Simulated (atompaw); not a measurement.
americium (Am): from the effect back to the setting (PAW (atompaw))

Base potential:

- Element: americium (Am)
- Generator: atompaw 4.2.0.5
- Type: PAW
- Functional: PBE
- Relativity: scalar-relativistic
- Frozen core: [Xe] 4f14 5d10
- Valence charge: 17
- Reference configuration: 5f6 6s2 6p6 6d1 7s2 7p0
- Partial waves: 6s (bound): rc 2.20 bohr; 7s (bound): rc 2.15 bohr; 6p (bound): rc 2.55 bohr; 7p (bound, empty): rc 2.90 bohr; 6d (bound): rc 2.90 bohr; 6d channel at 0.25 Ry: rc 2.90 bohr; 5f (bound): rc 2.90 bohr; 5f channel at -0.1 Ry: rc 2.90 bohr
- Local potential: bessel scheme, radius 2.45 bohr
- Core correction: smooth core density matched at 2.35 bohr
- Augmentation charge: sinc compensation charge, radius 2.55 bohr; PAW radius 2.90 bohr; waves and projectors: custom rrkj vanderbiltortho

Cutoffs, loose and tight: the cutoffs (Ry, on a coarse ladder) from which the occupation-weighted sum of valence levels, in a spherical-Bessel basis at the reference potential, stays within 10 and 1 mRy of its value at 400 Ry. They see the waves, projectors and local potential, not the compensation charge or the core.

Only the scale of all radii (base = 1) is moved:

```csv
scale of all radii (base = 1),"cutoff, loose","cutoff, tight",bound ghosts
0.76,30 Ry,45 Ry,none
0.83,25 Ry,40 Ry,none
1.04,18 Ry,25 Ry,none
1.08,15 Ry,21 Ry,none
1.17,15 Ry,18 Ry,none
1.27,10 Ry,15 Ry,none
```

**Question.** One more run gave cutoff, loose: 18 Ry; cutoff, tight: 30 Ry; bound ghosts: none. Which value of the scale of all radii (base = 1) was used?

**Answer.** 0.94. The tight cutoff moves one way along this sweep, from 45 Ry at 0.76 to 15 Ry at 1.27, which places the run between 0.83 and 1.04.

Timing: 8 timed runs behind this needed 15 to 17 s of wall time each (median 15 s), on one thread (processor not recorded).
